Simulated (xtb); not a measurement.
FIn, singlet, at a GFN2-xTB geometry (such geometries of metal compounds can be far from the true shape); GFN2-xTB with ALPB(water) run with xtb.

Starting point, a job that works:

The xtb input:
```
$ xtb mol.xyz --gfn 2 --chrg 0 --uhf 0 --alpb water --json

# file mol.xyz
2

In    -0.00000000    -0.00000000    -0.31421463
F      0.00000000     0.00000000     1.71072408
```

It converges to -6.08109 Eh.

Edit:
```diff
-F      0.00000000     0.00000000     1.71072408
+F     0,00000000    0.00000000    1.71072408
```

Problem. What happens when this is run?

Solution. The x coordinate of atom 2 has a decimal comma. The program accepts it and gives the same energy as the correct input, -6.08109 Eh, so here the slip does no harm. That coordinate is zero, however, so this does not show that digits after a comma are read.

Edit:
```diff
-F      0.00000000     0.00000000     1.71072408
+F     0.00000000    0.00000000
```

Problem. Predict the outcome of the edited job.

Solution. The z coordinate of atom 2 was lost. The program stops before any SCF cycle: `-1- Error: Could not parse coordinates from xyz file`.

Edit:
```diff
-$ xtb mol.xyz --gfn 2 --chrg 0 --uhf 0 --alpb water --json
+$ xtb mol.xyz --gfn 2 --chrg 0 --uhf 1 --alpb water --json
```

Problem. Predict the outcome of the edited job.

Solution. --uhf was given the multiplicity, not the number of unpaired electrons. The program accepts it and gives the same energy as the correct input, -6.08109 Eh, so here the slip does no harm.

Edit:
```diff
-$ xtb mol.xyz --gfn 2 --chrg 0 --uhf 0 --alpb water --json
+$ xtb mol.xyz --gfn 2 --chrg 0 --uhf 0 --alpb water --charge=0 --json
```

Problem. What does the program do after this edit?

Solution. An option is misspelt. The program ignores the option; the run is otherwise unchanged.
